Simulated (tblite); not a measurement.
A geometry optimisation, step by step.

Species: C₂H₅SSi (doublet state).
Bonds: C1–C2, C2–Si3, C2–S4 (double). Hydrogens: H5, H6, H7 on C1; H8, H9 on Si3.
Bond orders are those of one Lewis drawing.

Computed with GFN2-xTB (tblite), gas phase: L-BFGS steps from a force-field or distance-geometry start until the largest atomic force falls under 0.01 eV/Å. 14 of its 59 geometries are shown.

Step 0: E = -317.6248 eV, largest atomic force 14.372 eV/Å
```
atom  x, y, z in Å  |  force x, y, z in eV/Å
C1     -1.280   -0.047    0.055   -0.239  -1.241   0.417
C2      0.054    0.603   -0.087   -1.654 -12.095   4.990
Si3     1.547   -0.371    0.461    0.388  -0.678  -0.539
S4      0.238    1.927   -0.607    1.858  13.267  -5.205
H5     -1.413   -0.307    1.135   -0.289   0.293  -0.828
H6     -1.242   -1.027   -0.489   -0.347   0.798   0.327
H7     -2.074    0.611   -0.333    0.220  -0.474   0.274
H8      2.779    0.304    0.052   -0.088  -0.039   0.192
H9      1.404   -1.688   -0.214    0.151   0.167   0.372
```

Step 4: E = -318.9592 eV, largest atomic force 0.647 eV/Å
```
atom  x, y, z in Å  |  force x, y, z in eV/Å
C1     -1.293   -0.081    0.069    0.343   0.086   0.026
C2      0.058    0.542   -0.051   -0.018   0.081   0.036
Si3     1.567   -0.388    0.415   -0.117   0.104  -0.628
S4      0.261    2.065   -0.655    0.006   0.281   0.008
H5     -1.446   -0.306    1.123   -0.364  -0.035  -0.023
H6     -1.272   -1.020   -0.485   -0.278  -0.012   0.011
H7     -2.061    0.589   -0.319    0.025  -0.196   0.116
H8      2.785    0.305    0.069    0.250   0.061   0.197
H9      1.416   -1.700   -0.191    0.152  -0.370   0.257
```

Step 9: E = -319.1482 eV, largest atomic force 0.578 eV/Å
```
atom  x, y, z in Å  |  force x, y, z in eV/Å
C1     -1.283   -0.086    0.086   -0.021   0.309  -0.159
C2      0.062    0.591   -0.060   -0.055  -0.574  -0.043
Si3     1.589   -0.376    0.164   -0.190   0.041  -0.226
S4      0.250    2.159   -0.636   -0.197  -0.106   0.213
H5     -1.546   -0.315    1.116    0.255   0.037   0.166
H6     -1.341   -1.018   -0.475    0.220  -0.064  -0.022
H7     -2.062    0.557   -0.296   -0.189   0.309  -0.145
H8      2.862    0.312    0.149    0.023  -0.098   0.028
H9      1.483   -1.818   -0.075    0.154   0.145   0.188
```

Step 13: E = -319.2076 eV, largest atomic force 0.202 eV/Å
```
atom  x, y, z in Å  |  force x, y, z in eV/Å
C1     -1.308   -0.069    0.074   -0.017  -0.132  -0.015
C2      0.046    0.551   -0.087    0.025   0.162  -0.118
Si3     1.593   -0.375    0.064    0.039  -0.044   0.069
S4      0.212    2.153   -0.584   -0.052   0.037   0.124
H5     -1.524   -0.301    1.122    0.053   0.139  -0.100
H6     -1.328   -1.014   -0.470   -0.173   0.006  -0.023
H7     -2.083    0.597   -0.310    0.116  -0.092   0.062
H8      2.877    0.292    0.175   -0.097  -0.057  -0.066
H9      1.529   -1.828   -0.009    0.105  -0.019   0.068
```

Step 18: E = -319.2317 eV, largest atomic force 0.127 eV/Å
```
atom  x, y, z in Å  |  force x, y, z in eV/Å
C1     -1.305   -0.078    0.051    0.022   0.090  -0.030
C2      0.047    0.548   -0.138   -0.036  -0.064  -0.003
Si3     1.588   -0.391    0.021   -0.019  -0.023   0.079
S4      0.171    2.184   -0.510    0.028   0.035   0.045
H5     -1.494   -0.254    1.111    0.036  -0.076   0.017
H6     -1.382   -1.026   -0.479   -0.011  -0.029   0.042
H7     -2.073    0.599   -0.307   -0.063   0.039  -0.086
H8      2.865    0.268    0.166    0.064   0.078  -0.077
H9      1.597   -1.845    0.060   -0.020  -0.051   0.014
```

Step 22: E = -319.2363 eV, largest atomic force 0.074 eV/Å
```
atom  x, y, z in Å  |  force x, y, z in eV/Å
C1     -1.306   -0.074    0.046   -0.022  -0.025   0.005
C2      0.046    0.545   -0.143    0.017   0.029   0.014
Si3     1.586   -0.393    0.052    0.030  -0.005  -0.023
S4      0.175    2.187   -0.499    0.033  -0.051   0.042
H5     -1.482   -0.258    1.109   -0.042   0.012  -0.038
H6     -1.388   -1.030   -0.474    0.004   0.025   0.003
H7     -2.077    0.602   -0.319    0.010  -0.024   0.007
H8      2.866    0.278    0.144   -0.022   0.012  -0.049
H9      1.594   -1.851    0.059   -0.009   0.028   0.039
```

Step 27: E = -319.2420 eV, largest atomic force 0.145 eV/Å
```
atom  x, y, z in Å  |  force x, y, z in eV/Å
C1     -1.313   -0.074    0.032    0.035   0.002   0.006
C2      0.050    0.532   -0.144   -0.044  -0.102   0.068
Si3     1.597   -0.401    0.030   -0.073   0.018   0.002
S4      0.197    2.182   -0.426    0.027   0.101  -0.021
H5     -1.501   -0.248    1.090   -0.029   0.009   0.121
H6     -1.405   -1.030   -0.473    0.050  -0.093  -0.099
H7     -2.083    0.599   -0.337    0.038   0.062  -0.041
H8      2.862    0.300    0.078   -0.011  -0.008  -0.045
H9      1.609   -1.854    0.126    0.007   0.011   0.009
```

Step 31: E = -319.2464 eV, largest atomic force 0.085 eV/Å
```
atom  x, y, z in Å  |  force x, y, z in eV/Å
C1     -1.317   -0.079    0.030   -0.022  -0.008   0.015
C2      0.047    0.522   -0.125   -0.003   0.084   0.015
Si3     1.596   -0.401    0.029    0.000  -0.009   0.010
S4      0.224    2.179   -0.389   -0.055  -0.031   0.004
H5     -1.526   -0.246    1.090   -0.012  -0.020  -0.047
H6     -1.398   -1.038   -0.486    0.025   0.053   0.039
H7     -2.075    0.602   -0.355    0.045  -0.006  -0.016
H8      2.854    0.317    0.020   -0.011  -0.032  -0.026
H9      1.608   -1.849    0.161    0.032  -0.030   0.008
```

Step 36: E = -319.2495 eV, largest atomic force 0.076 eV/Å
```
atom  x, y, z in Å  |  force x, y, z in eV/Å
C1     -1.319   -0.077    0.027    0.029   0.029  -0.014
C2      0.047    0.526   -0.105    0.020  -0.069   0.024
Si3     1.592   -0.410    0.025    0.006  -0.002   0.013
S4      0.218    2.183   -0.344   -0.015   0.061  -0.010
H5     -1.552   -0.246    1.079   -0.028   0.012   0.022
H6     -1.389   -1.034   -0.487    0.016  -0.029  -0.022
H7     -2.058    0.607   -0.381   -0.048   0.003   0.005
H8      2.842    0.314   -0.046    0.025  -0.019  -0.011
H9      1.631   -1.855    0.207   -0.004   0.013  -0.007
```

Step 40: E = -319.2502 eV, largest atomic force 0.046 eV/Å
```
atom  x, y, z in Å  |  force x, y, z in eV/Å
C1     -1.317   -0.076    0.029   -0.018  -0.017   0.004
C2      0.049    0.527   -0.097   -0.012   0.043  -0.012
Si3     1.593   -0.409    0.031    0.008   0.013   0.003
S4      0.214    2.186   -0.351   -0.006  -0.033   0.015
H5     -1.560   -0.248    1.080    0.003   0.013  -0.013
H6     -1.380   -1.033   -0.488    0.003   0.010   0.004
H7     -2.060    0.606   -0.381    0.005  -0.015   0.002
H8      2.846    0.308   -0.049    0.021  -0.016  -0.004
H9      1.629   -1.855    0.202   -0.004   0.002   0.001
```

Step 45: E = -319.2505 eV, largest atomic force 0.031 eV/Å
```
atom  x, y, z in Å  |  force x, y, z in eV/Å
C1     -1.319   -0.077    0.026    0.006   0.003  -0.003
C2      0.048    0.528   -0.096    0.002  -0.018   0.006
Si3     1.594   -0.408    0.031   -0.005   0.010  -0.004
S4      0.210    2.187   -0.333    0.005   0.031  -0.001
H5     -1.566   -0.242    1.076    0.003  -0.011   0.005
H6     -1.378   -1.034   -0.490   -0.003  -0.011   0.010
H7     -2.061    0.603   -0.387    0.004  -0.002  -0.012
H8      2.853    0.300   -0.067    0.001  -0.007   0.001
H9      1.633   -1.852    0.215   -0.012   0.005  -0.002
```

Step 49: E = -319.2507 eV, largest atomic force 0.013 eV/Å
```
atom  x, y, z in Å  |  force x, y, z in eV/Å
C1     -1.318   -0.077    0.027    0.003  -0.003  -0.004
C2      0.047    0.531   -0.094    0.002   0.010   0.002
Si3     1.594   -0.404    0.031    0.002  -0.004  -0.005
S4      0.209    2.192   -0.334   -0.007  -0.005   0.005
H5     -1.567   -0.244    1.077    0.006   0.009  -0.007
H6     -1.376   -1.036   -0.487    0.009  -0.007   0.004
H7     -2.061    0.600   -0.390    0.002   0.000   0.003
H8      2.859    0.293   -0.067   -0.005   0.004   0.001
H9      1.627   -1.848    0.212   -0.012  -0.004   0.001
```

Step 54: E = -319.2509 eV, largest atomic force 0.020 eV/Å
```
atom  x, y, z in Å  |  force x, y, z in eV/Å
C1     -1.315   -0.079    0.024    0.001   0.003   0.013
C2      0.048    0.534   -0.092    0.002  -0.008  -0.014
Si3     1.594   -0.403    0.026   -0.001  -0.004   0.002
S4      0.204    2.196   -0.320   -0.001   0.009   0.003
H5     -1.567   -0.239    1.074   -0.005   0.003   0.017
H6     -1.369   -1.042   -0.482    0.008   0.017  -0.005
H7     -2.058    0.596   -0.397    0.001  -0.016  -0.012
H8      2.861    0.288   -0.077   -0.001   0.005   0.001
H9      1.616   -1.845    0.218   -0.004  -0.009  -0.003
```

Step 58: E = -319.2511 eV, largest atomic force 0.008 eV/Å
```
atom  x, y, z in Å  |  force x, y, z in eV/Å
C1     -1.312   -0.079    0.026   -0.003   0.000  -0.001
C2      0.049    0.538   -0.094   -0.001   0.005   0.003
Si3     1.593   -0.402    0.025    0.001   0.002   0.000
S4      0.198    2.201   -0.318    0.006  -0.001   0.002
H5     -1.565   -0.235    1.076    0.001   0.005  -0.003
H6     -1.359   -1.044   -0.477    0.001  -0.002   0.005
H7     -2.057    0.588   -0.402   -0.004  -0.004  -0.003
H8      2.864    0.285   -0.074   -0.007  -0.003   0.001
H9      1.602   -1.845    0.213    0.006  -0.002  -0.004
```

**Question.** Summarise the path.

**Answer.** The energy falls by 1.6263 eV from step 0 to step 58; nine tenths of that is first reached at step 7. It falls at every step. The largest force goes from 14.372 to 0.008 eV/Å. Among the bonds C2=S4 changes most, from 1.434 to 1.684 Å; the atoms move by 0.275 Å rms after alignment.

What follows is the cost of the whole relaxation. The run took 0.24 s on an Arm Neoverse V1 with one thread, no GPU, on a shared host.
